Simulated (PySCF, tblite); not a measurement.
Isomers of C6H7ClNP. Calculated harmonic vibrations of the isolated species, GFN2-xTB (tblite), most abundant isotopes, no scaling. The method is semi-empirical: single wavenumbers can be off by several per cent or more. One conformer each.

Electronic energies: PBE0/pcSseg-1 single points on the GFN2-xTB geometries (PySCF, gas phase).

```csv
SMILES,"electronic energy, lowest = 0 (kcal/mol)"
Cc1ncpc(C)c1Cl,1.6
Cc1cpc(Cl)c(C)n1,0.0
C=CCn1cpc(Cl)c1,20.0
```

Question: How do GFN2-xTB zero-point energies change the relative energies?

Answer: 
```tsv
SMILES	ZPE (kcal/mol)	of it from modes above 1550 cm⁻¹	electronic (kcal/mol)	with ZPE, lowest = 0 (kcal/mol)	lowest mode (cm⁻¹)	rings
Cc1cpc(Cl)c(C)n1	72.1	30.4	0.0	0.0	54	1
Cc1ncpc(C)c1Cl	72.2	30.2	1.6	1.7	86	1
C=CCn1cpc(Cl)c1	72.5	33.2	20.0	20.4	24	1
```

The zero-point energies span 0.4 kcal/mol, from `Cc1cpc(Cl)c(C)n1` to `C=CCn1cpc(Cl)c1`. The order is unchanged.

Question: And how do the electronic energies of GFN2-xTB itself compare?

Answer: `Cc1cpc(Cl)c(C)n1` 0.0; `Cc1ncpc(C)c1Cl` 0.8; `C=CCn1cpc(Cl)c1` 15.9 kcal/mol, lowest = 0. Against the energies above, taken from the same isomer `Cc1cpc(Cl)c(C)n1`, the largest difference is 4.1 kcal/mol.

Wall-clock times with 16 atoms in the input, where recorded: PBE0/pcSseg-1 NMR shielding in PySCF (3 runs), 53 s to 1.9 min each. They ran on one thread of Arm Neoverse N1 (where recorded). Some hosts were shared with other jobs.
